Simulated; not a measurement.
The numbers below are computed, except where a source is named.
Sm, 62 electrons, occupied as [Kr] 4d10 4f6 5s2 5p4 6s2 6p2 (not the ground configuration).

Level of theory: scalar-relativistic Kohn-Sham, MS2 meta-GGA, spin-unpolarised, spherical densities, finite nucleus; meta-GGA in the generalised Kohn-Sham scheme; Fermi nuclear charge, rms radius 5.0819 fm (a radial shooting solver on a logarithmic mesh with Libxc functionals).

Energy parts (Ry):
total: -20848.5625
kinetic: 22284.7032
electron-nucleus: -50705.5235
Hartree: 8040.4734
exchange-correlation: -468.2156

Orbitals (lengths in bohr, moments of r in powers of bohr):
orbital  occ.  eigenvalue (Ry)      <r>
1s          2        -3434.315  0.02273
2s          2        -562.5017  0.09693
2p          6        -501.4590  0.08547
3s          2        -124.2851   0.2544
3p          6        -105.1048   0.2531
3d         10        -79.26269   0.2310
4s          2        -25.51492   0.5790
4p          6        -19.20478   0.6131
4d         10        -10.36644   0.6709
5s          2         -3.95592    1.383
5p          4         -2.41167    1.591
4f          6         -0.97373   0.9417
6s          2         -0.50782    3.631
6p          2         -0.22512    4.524

The highest occupied level is 6p at -3.063 eV. The electron density at the nucleus is 5.567e+05 e/bohr^3 (large components only). The density falls to 0.001 e/bohr^3 at r = 5.77 bohr. Summed over all electrons, <r^2> = 108.4 bohr^2, which gives a Langevin (diamagnetic) susceptibility term of -85.9 x 10^-6 cm^3/mol.

Run time: the calculation behind this needed 0.1 s (wall time) on one thread (processor not recorded).
